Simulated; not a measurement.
## Strength of the In–H bond: InHCl → InCl + H

Species: InHCl `[Cl][InH]`, doublet; InCl, singlet; H atom, doublet. 

Shapes, held fixed at every level: PBE0-D4/def2-TZVP. Programs: an electronic-structure code. The zero-point and thermal change to 298 K, harmonic and unscaled (PBE0-D4/def2-TZVP), is -7.6 kJ/mol.

```tsv
level	kind	ΔH(298 K) (kJ/mol)	less CCSD(T)/def2-TZVPP	core time (sum over the molecules)
HF/def2-TZVPP	Hartree–Fock	+60.1	-17.5	–
SPW92/def2-TZVPP	LDA	+101.8	+24.2	2.6 s
PBE-D4/def2-TZVPP	GGA	+72.7	-4.9	4.5 s
r2SCAN-D4/def2-TZVPP	meta-GGA	+92.0	+14.4	10 s
wB97M-V/def2-TZVPP	range-separated hybrid	+83.3	+5.7	18 s
B2PLYP/def2-TZVPP	double hybrid	+70.2	-7.4	9.3 s
MP2/def2-SVP	perturbation theory	+71.9	-5.7	–
CCSD(T)/def2-TZVPP	coupled cluster or CI	+77.6	0.0	26 s
```

The highest level, CCSD(T)/def2-TZVPP, gives ΔH(298 K) = +77.6 kJ/mol; the levels span +60.1 to +101.8. A fragment pairs its electrons up again, so this isn't a typical strength of such a bond. The column of differences is taken from that level and isn't an error. No measured value is set beside it here. Open shells run unrestricted unless RO is named. For atoms past krypton def2 sets carry core potentials with scalar relativity. Correlated rows may include outer-core shells of In, which these sets cover unevenly. Core time is wall time times threads, on shared x86 and Arm servers, and rough.

Time and hardware: 24 timed runs behind this (inputs of 2 to 11 atoms) needed 0.4 s to 7 min of wall time each (median 2.7 s), on 2 to 4 threads of AMD EPYC 7R13 or Intel Xeon Platinum 8488C (where recorded). Some hosts were shared, so the times are rough. The program was a development build.
